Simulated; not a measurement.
Reactions of CH5FOSSi (`CO[SiH](F)S`).

Gas-phase electronic energies from the program, PBE0-D4/def2-TZVP geometries. CCSD(T)/CBS is the MP2 limit (def2-TZVPP, def2-QZVPP) plus CCSD(T) − MP2 in def2-TZVPP, frozen cores. This one scheme is used for every species, atoms too. Functionals use def2-TZVPP. No spin–orbit coupling; open shells (•) take unrestricted orbitals. def2 core potentials past Kr. Bonds to Mo, Se are less sure, by a few kJ/mol each and by 10 to 20 or more in all where they break to atoms, as the def2 sets lack core-valence functions. Scalar relativity is left out up to krypton. Each species was taken in one conformer, which may not be the lowest.

```csv
reaction,CCSD(T)/CBS(def2) (kJ/mol)
`CO[SiH](F)S` → `CO[Si]F` + H₂S,197
`CO[SiH](F)S` + `C[SiH](S)S` → `CS[SiH](C)S` + `O[SiH](F)S`,-50
`CO[SiH](F)S` + `C[SeH]` → `CO[SiH](F)[Se]C` + H₂S,-3
`CO[SiH](F)S` + H₂O → `O[SiH](F)S` + CH₃OH,?
`CO[SiH](F)S` → CH₃OH + `F[Si]S`,?
`CO[SiH](F)S` → H• + `CO[Si](F)S`•,417
`CO[SiH](F)S` + `[OH][Mo]([F])(=[S])([Cl])[Cl]` → `C[O][Mo]([F])(=[S])([Cl])[Cl]` + `O[SiH](F)S`,-39
`CO[SiH](F)S` + `N[SiH2]F` → `F[SiH2][SiH](F)S` + `CON`,?
`CO[SiH](F)S` + H–F → `F[SiH](F)S` + CH₃OH,-35
`CO[SiH](F)S` + CH₃OH → `CO[SiH](F)OC` + H₂S,-59
```

Fill in the missing values. (Estimate.)

The calculation gave: `CO[SiH](F)S` + H₂O → `O[SiH](F)S` + CH₃OH: +0.6 kJ/mol; `CO[SiH](F)S` → CH₃OH + `F[Si]S`: +258.8 kJ/mol; `CO[SiH](F)S` + `N[SiH2]F` → `F[SiH2][SiH](F)S` + `CON`: +419.6 kJ/mol.

Largest T1 diagnostic: 0.024, for `C[O][Mo]([F])(=[S])([Cl])[Cl]`.

Wall-clock times of runs on species here (2 to 13 atoms): PBE0-D4/def2-TZVPP single point (20 runs), 0.15 to 8 s each on 2 to 8 threads, plus one NVIDIA H100 GPU for 3 of the runs; PBE0-D4/def2-TZVP vibrational analysis (17 runs), 0.8 s to 4 min each on 2 to 8 threads, plus one NVIDIA H100 GPU for one of the runs. They ran on various AMD EPYC, Arm Neoverse and Intel Xeon processors (where recorded). Some hosts and some GPUs were shared, and the program was a development build.
